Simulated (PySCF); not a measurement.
Molfile (atoms numbered from 1):
```
C6H8O
     RDKit          3D

 15 15  0  0  0  0  0  0  0  0999 V2000
    2.4821   -0.0193    0.1469 C   0  0  0  0  0  0  0  0  0  0  0  0
    1.2615    0.0880   -0.3423 C   0  0  0  0  0  0  0  0  0  0  0  0
    0.0093   -0.0615    0.4690 C   0  0  2  0  0  0  0  0  0  0  0  0
   -0.8609   -1.1811   -0.0540 C   0  0  0  0  0  0  0  0  0  0  0  0
   -2.0244   -0.6818   -0.4427 C   0  0  0  0  0  0  0  0  0  0  0  0
   -2.1639    0.6575   -0.2668 O   0  0  0  0  0  0  0  0  0  0  0  0
   -0.9519    1.1424    0.3119 C   0  0  0  0  0  0  0  0  0  0  0  0
    3.3574    0.0817   -0.4721 H   0  0  0  0  0  0  0  0  0  0  0  0
    2.6582   -0.2136    1.1925 H   0  0  0  0  0  0  0  0  0  0  0  0
    1.1032    0.2798   -1.3956 H   0  0  0  0  0  0  0  0  0  0  0  0
    0.2778   -0.2247    1.5176 H   0  0  0  0  0  0  0  0  0  0  0  0
   -0.5398   -2.2010   -0.1046 H   0  0  0  0  0  0  0  0  0  0  0  0
   -2.8797   -1.1733   -0.8700 H   0  0  0  0  0  0  0  0  0  0  0  0
   -0.5397    1.9095   -0.3517 H   0  0  0  0  0  0  0  0  0  0  0  0
   -1.1936    1.6055    1.2731 H   0  0  0  0  0  0  0  0  0  0  0  0
  1  2  2  0
  2  3  1  0
  3  4  1  0
  4  5  2  0
  5  6  1  0
  6  7  1  0
  7  3  1  0
  1  8  1  0
  1  9  1  0
  2 10  1  0
  3 11  1  1
  4 12  1  0
  5 13  1  0
  7 14  1  0
  7 15  1  0
M  END
```

[PySCF: structure optimised with GFN2-xTB; NMR shieldings at PBE0/pcSseg-1/GIAO; isolated molecule; relativity neglected; single conformer]

Scale: TMS for 13C (σ = 186.93 ppm) (reference shieldings calculated alike).

**Question.** Do the 13C shifts follow the atomic charges (in e)? Tabulate both.

**Answer.** 
```json
{"atoms": "C5", "hybridisation": "sp2", "δ (ppm)": "155.0", "σ para (ppm)": "-220", "Hirshfeld": "+0.02", "IAO": "+0.05", "Mulliken": "+0.21", "ESP-fitted": "+0.03"}
{"atoms": "C2", "hybridisation": "sp2", "δ (ppm)": "151.6", "σ para (ppm)": "-220", "Hirshfeld": "-0.04", "IAO": "-0.13", "Mulliken": "-0.14", "ESP-fitted": "-0.33"}
{"atoms": "C1", "hybridisation": "sp2", "δ (ppm)": "119.3", "σ para (ppm)": "-186", "Hirshfeld": "-0.11", "IAO": "-0.32", "Mulliken": "-0.14", "ESP-fitted": "-0.44"}
{"atoms": "C4", "hybridisation": "sp2", "δ (ppm)": "107.0", "σ para (ppm)": "-175", "Hirshfeld": "-0.10", "IAO": "-0.26", "Mulliken": "-0.19", "ESP-fitted": "-0.53"}
{"atoms": "C7", "hybridisation": "sp3", "δ (ppm)": "77.1", "σ para (ppm)": "-137", "Hirshfeld": "+0.01", "IAO": "-0.06", "Mulliken": "+0.17", "ESP-fitted": "-0.16"}
{"atoms": "C3", "hybridisation": "sp3", "δ (ppm)": "54.1", "σ para (ppm)": "-113", "Hirshfeld": "-0.03", "IAO": "-0.13", "Mulliken": "-0.34", "ESP-fitted": "+0.52"}
```

Correlation coefficients of δ with charge over these carbons: Hirshfeld -0.00, IAO +0.16, Mulliken +0.39, ESP-fitted -0.49; with the paramagnetic shielding -1.00. Among the 4 sp2 carbons alone: Hirshfeld +0.90, IAO +0.85, Mulliken +0.67, ESP-fitted +0.83. With so few points, grouped by hybridisation, these coefficients are fragile. Charge is one influence among several: hybridisation and low-lying excitations act through the paramagnetic term.

Shifts are as computed. Against solution values, carbons near 30 ppm lie about +3 ppm off and those near 130 ppm about +5 ppm. Of 1211 compounds with measured shifts, 218 miss one by over three times the rms of a fit or turn the order of signals round; such compounds aren't used in these exercises.

Run time: the PBE0/pcSseg-1 NMR shielding run behind this (15 atoms in its input) took 17 s of wall time on one thread of Arm Neoverse V1, with a peak memory of 0.73 GiB. The host was shared with other jobs, which can slow a run.
